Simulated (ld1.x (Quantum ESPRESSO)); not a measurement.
## Scattering properties, RRKJ potential for praseodymium (Pr)

praseodymium (Pr), norm-conserving RRKJ (Kleinman–Bylander form), made with ld1.x (Quantum ESPRESSO) 7.5 (PBE, scalar-relativistic). Core [Kr] 4d10 4f2, reference 5s2 5p6 5d1 6s2 6p0. Waves: 5s (bound): rc 1.60 bohr; 5d (bound): rc 3.85 bohr; 5p (bound): rc 1.55 bohr. Local part: the p channel. Core correction: a·sin(br)/r model core inside 1.55 bohr. rho0 = 0.005.

Occupied shells without a wave of their own: 6s. They enter only through the test configuration that unscreens the potential, and ld1.x also counts them in the model core charge.

The phase is arctan(r·u′/u) with u = r·R(r), unwrapped; energies in Ry, scanned from -5 to 5 Ry. A pole is an energy at which the radial function vanishes at the test radius. The pseudo phase is shifted by a multiple of π to meet the all-electron one at the reference energy, and phase errors are pseudo minus all-electron; the curves can meet again beyond the range given. Levels narrower than the energy grid can be missing from the lists of poles.

```csv
channel,radius (bohr),reference energy (Ry),"poles, all-electron","poles, pseudo",unbroken range about the reference energy with phases within 0.05 rad,phase error 1 Ry above the reference energy (rad)
s,4.23,-3.10,"-3.08, 0.45, 3.91","-3.08, 0.39, 3.13",below -0.5,-0.000
p,4.23,-1.76,"-1.75, 1.09, 4.76","-1.75, 1.07, 4.61",below 2.3,-0.000
d,4.23,-0.22,"-0.04, 2.34","-0.04, 2.64",below 0.7,+0.100
```

ld1.x takes every shell without a wave as core, so the model core holds the 6s electrons as well and exchange and correlation see them twice. This cancels in the reference configuration, but the file is broken for other ones, and its errors say nothing about a proper core correction.

Phases in the p channel:

```csv
E (Ry),all-electron,pseudo
-5.00,1.461,1.461
-4.48,1.454,1.454
-3.96,1.446,1.446
-3.44,1.435,1.435
-2.92,1.421,1.421
-2.40,1.401,1.401
-1.88,1.343,1.343
-1.36,-1.788,-1.788
-0.84,-1.874,-1.875
-0.32,-2.148,-2.150
0.20,-4.011,-4.025
0.72,-4.604,-4.609
1.24,-4.743,-4.747
1.76,-4.846,-4.855
2.28,-5.050,-5.091
2.80,-6.716,-7.006
3.32,-7.627,-7.660
3.84,-7.762,-7.777
4.36,-7.822,-7.834
4.88,-7.863,-7.875
```

Timing: the run behind this took 2.4 s (wall time) on one thread (processor not recorded).
